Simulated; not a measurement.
Values are calculated unless marked as measured or tabulated.
How relativity changes the ionisation of neutral rutherfordium ([Rn] 5f14 6d2 7s2) to Rf+ ([Rn] 5f14 6d1 7s2). Spin-unpolarised spherical Kohn-Sham, PBEsol, point nucleus unless stated (finite: rms radius 5.9532 fm), a radial shooting solver on a logarithmic mesh with Libxc functionals. A level marked "c x" has the speed of light scaled by that factor and shares open shells by 2j + 1; other Dirac levels either fill j = l - 1/2 first or share by 2j + 1.

level                               E(Rf) (hartree)  E(Rf+) (hartree)  IE (eV)   HOMO  <r> HOMO (bohr)
non-rel.                                -34335.6511       -34335.3505    8.181     7s            4.070
scalar-rel.                             -38515.9855       -38515.7788    5.624     6d            2.830
scalar-rel., finite nucleus             -38452.1707       -38451.9631    5.649     6d            2.826
Dirac, 2j+1 shares                      -38769.9720       -38769.7638    5.666  6d5/2            2.972
Dirac, low j first                      -38770.0100       -38769.7882    6.034  6d3/2            2.704
Dirac, 2j+1 shares, finite nucleus      -38704.0951       -38703.8860    5.690  6d5/2            2.967
Dirac, c x 1.5                          -35915.0960       -35914.8354    7.091  6d5/2            2.652
Dirac, c x 3                            -34692.9818       -34692.6910    7.911  6d5/2            2.519
Dirac, c x 10                           -34366.9488       -34366.6491    8.156  7s1/2            4.064

NIST Atomic Spectra Database: 6.02 eV (theoretical). The relativistic part of the total energy of Rf is -4368 hartree (Dirac, 2j+1 shares, finite nucleus), 13 % of the non-relativistic value. Spin polarisation and multiplet splitting of open shells are left out at every level.

Beside tabulated values, note that relativity, absent from the non-relativistic runs, is large for the heavy elements, and spin-unpolarised runs miss the spin-polarisation part of the exchange energy of open shells, and scalar-relativistic runs lack spin-orbit coupling.

Run times: 18 timed runs behind this took 0.15 to 0.27 s of wall time each (median 0.23 s), on one thread (processor not recorded).
